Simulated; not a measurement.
Values are calculated unless marked as measured or tabulated.
The polonium ion Po+, 83 electrons, occupied as [Hg] 6p3 (the NIST ground configuration).

Code: a radial shooting solver on a logarithmic mesh with Libxc functionals. Model: non-relativistic Kohn-Sham, PBE, spin-unpolarised, spherical densities, point nucleus; relativity is left out, which matters for an element this heavy.

Energy parts (hartree):
| part | energy |
|---|---|
| total | -20679.8902 |
| kinetic | 20675.2417 |
| electron-nucleus | -49154.0840 |
| Hartree | 8175.6236 |
| exchange-correlation | -376.6716 |

Orbitals (lengths in bohr, moments of r in powers of bohr; r(90%) holds 90 % of the orbital's charge):
orbital  occ.  eigenvalue (hartree)      <r^2>       <r^4>      <r>  r(90%)
1s          2             -3053.307  0.0004336   4.734e-07  0.01801  0.0320
2s          2             -517.8492   0.006709  0.00007533  0.07568   0.116
2p          6             -499.1976   0.004940  0.00004697  0.06389   0.103
3s          2             -125.1520    0.04108    0.002504   0.1899   0.277
3p          6             -116.2265    0.03767    0.002197   0.1806   0.269
3d         10             -99.56508    0.02880    0.001437   0.1572   0.242
4s          2             -28.77861     0.1920     0.05267   0.4131   0.589
4p          6             -24.81778     0.1951     0.05568   0.4149   0.599
4d         10             -17.48885     0.2002     0.06239   0.4171   0.618
4f         14              -7.50393     0.2093     0.08225   0.4203   0.660
5s          2              -5.33834     0.9104       1.182   0.9023    1.28
5p          6              -3.96405      1.037       1.577   0.9605    1.38
5d         10              -1.69134      1.528       3.778    1.154    1.71
6s          2              -0.76812      5.744       49.10    2.262    3.26
6p          3              -0.47703      8.168       103.4    2.687    3.94

The highest occupied level is 6p at -12.981 eV. Summed over all electrons, <r^2> = 66.44 bohr^2, which gives a Langevin (diamagnetic) susceptibility term of -52.6 x 10^-6 cm^3/mol. The density falls to 0.001 e/bohr^3 at r = 4.46 bohr. The electron density at the nucleus is 4.264e+05 e/bohr^3. Virial ratio -V/T = 2.00022. For comparison, the ionisation energy in NIST's Atomic Spectra Database is 19 eV (semi-empirical). In exact Kohn-Sham theory the highest level is minus the ionisation energy, but local and semilocal functionals leave it too shallow, through self-interaction and a potential that decays too fast; potentials with the right tail come closer.

Beside tabulated values, note that spin-unpolarised runs miss the spin-polarisation part of the exchange energy of open shells.

Time and hardware: the run behind this needed 0.17 s of wall time on one thread (processor not recorded).
